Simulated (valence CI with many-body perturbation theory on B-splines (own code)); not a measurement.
**Bh35+: magnetic and hyperfine properties of the levels**

Calculated by valence CI with perturbative core correlation (CI+MBPT): four valence electrons over a frozen Dirac-Fock core [Xe] 4f14, radial functions for each j: 7 s, 7 p, 8 d, 6 f, 4 g, 1 h, with the one-electron correlation potential Σ1, the two-electron term Σ2, the three-electron term Σ3, Breit, model QED; selected CI, second order for the rest, scaled by the run's own slope (own B-spline code, finite nucleus).

No measured spectrum was set against this ion. As an estimate, large intervals hold to a few tenths of a per cent, small ones and those within an open d or f shell to about a per cent. Excitations out of the core, of the other parity, are not computed and may begin above about 118 eV (a cautious bound); beyond it only levels of the ground parity were kept, without lifetimes.

A/g_I is the dipole constant over the nuclear g factor μ/I (μ in nuclear magnetons, uniformly magnetised nucleus), B/Q the quadrupole constant per barn. Both hold the static response of the core; the bare values leave it out. Large factors of s and p1/2 electrons are usually good to 5 to 10 %; those of open d and f shells near neutrality can be off by tens of per cent, and small factors of p3/2, d and f electrons come from cancelling terms and can be off by a factor of two or in sign, in half-filled shells by more. B is blank for J = 1/2, where it vanishes, and for nearly pure S terms. Energies count from the lowest level. Levels with J = 0 are left out.

Levels are named by their leading jj configuration (3d3/2^4 stands for four electrons in 3d with j = 3/2), which in mixed levels can hold well under half, so a name can repeat and another be missing. Letters in brackets count levels of one name in rising energy.

```tsv
Level	E (cm⁻¹)	g	A/g_I (MHz)	A/g_I bare	B/Q (MHz/b)	B/Q bare
(5d3/2^3 5d5/2) J=1	218270	1.498	-7750	-3530	5180	4550
(5d3/2^3 5d5/2) J=4	249880	1.059	16200	17700	-1460	-2330
(5d3/2^3 5d5/2) J=2	255980	1.185	9510	11900	22500	20600
(5d3/2^3 5d5/2) J=3	263230	1.104	14100	16000	17400	15600
(5d3/2^2 5d5/2^2) J=2 [a]	457690	1.331	-276	2500	10800	9940
(5d3/2^2 5d5/2^2) J=4 [a]	467710	1.142	11900	13900	-10200	-9950
(5d3/2^2 5d5/2^2) J=3 [a]	470080	1.196	8320	10600	3270	2900
(5d3/2^2 5d5/2^2) J=5	481610	1.087	14300	15800	15700	14000
(5d3/2^2 5d5/2^2) J=6	491130	1.071	15500	17000	20100	17900
(5d3/2^2 5d5/2^2) J=1	491340	1.045	17900	19600	3600	3140
(5d3/2^2 5d5/2^2) J=3 [b]	498460	1.053	17000	18600	3270	2960
(5d3/2^2 5d5/2^2) J=4 [b]	502760	1.036	17000	18200	-2920	-2320
(5d3/2^2 5d5/2^2) J=2 [b]	504920	1.071	15300	16800	10500	9540
(5d3/2^2 5d5/2^2) J=2 [c]	534760	0.970	21500	22600	-4060	-3930
(5d3/2^2 5d5/2^2) J=4 [c]	546030	1.177	9840	12100	30800	28100
(5d3/2^2 5d5/2^2) J=2 [d]	575810	1.092	14900	16800	-13500	-12100
(5d3/2 5d5/2^3) J=4 [a]	708260	1.183	8800	10900	-20900	-19300
(5d3/2 5d5/2^3) J=3 [a]	710080	1.229	5380	7550	3760	3830
(5d3/2 5d5/2^3) J=1 [a]	721830	1.052	13800	14500	6610	5690
(5d3/2 5d5/2^3) J=5	727990	1.140	11600	13600	-13000	-12100
(5d3/2 5d5/2^3) J=6	730940	1.089	14000	15600	26400	24600
(5d3/2 5d5/2^3) J=2 [a]	744680	1.059	16400	18000	14200	12500
(5d3/2 5d5/2^3) J=3 [b]	750060	1.088	14200	15800	4820	5040
(5d3/2 5d5/2^3) J=1 [b]	781850	1.393	-1150	2720	-13200	-11800
(5d3/2 5d5/2^3) J=3 [c]	783720	1.060	15800	17200	25100	22500
(5d3/2 5d5/2^3) J=4 [b]	786640	1.055	16000	17400	25400	23600
(5d3/2 5d5/2^3) J=2 [b]	792630	1.122	12600	14500	-34000	-30900
(5d5/2^4) J=4	973870	1.174	8940	10900	-20900	-18700
(5d5/2^4) J=2	994370	1.143	9710	11200	15500	13900
```

Time and hardware: the run behind this took 3.6 min (wall time) on one thread of Arm Neoverse N1. The host was shared with other jobs, which can slow a run.
